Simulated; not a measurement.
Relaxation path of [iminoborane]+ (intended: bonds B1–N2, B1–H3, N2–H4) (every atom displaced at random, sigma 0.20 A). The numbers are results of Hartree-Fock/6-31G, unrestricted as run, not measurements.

```xyz
4

B      0.7434     0.0199     0.0574
N     -0.7474    -0.0455    -0.0620
H      1.5400    -0.0323    -0.0969
H     -1.5360     0.0580     0.1015
```
Charge +1, spin multiplicity 2.

Energy above the end point at the optimiser's evaluations (trial steps that it rejected included):

(evaluation, kcal/mol): (1, 134.22); (2, 3.99); (3, 1.61); (4, 0.28); (5, 0.08); (6, 0.00); (7, 0.00); (8, 0.00)

Distances along the way (Å):

```
evaluation  B1–H3  N2–H4  B1–N2
----------  -----  -----  -----
1            0.81   0.81   1.50
2            1.10   1.00   1.34
3            1.14   1.00   1.32
5            1.15   1.00   1.30
6            1.16   1.00   1.31
8            1.16   1.00   1.31
```

Outcome: the intended bonds are there; minimum (C∞v). This linear structure has bending modes that are not degenerate, as happens for one component of a Π or Δ state; one real determinant describes such a state only in part. The multiplicity was held at 2; other spin states were not compared, and one may lie lower. <S²> = 0.76.
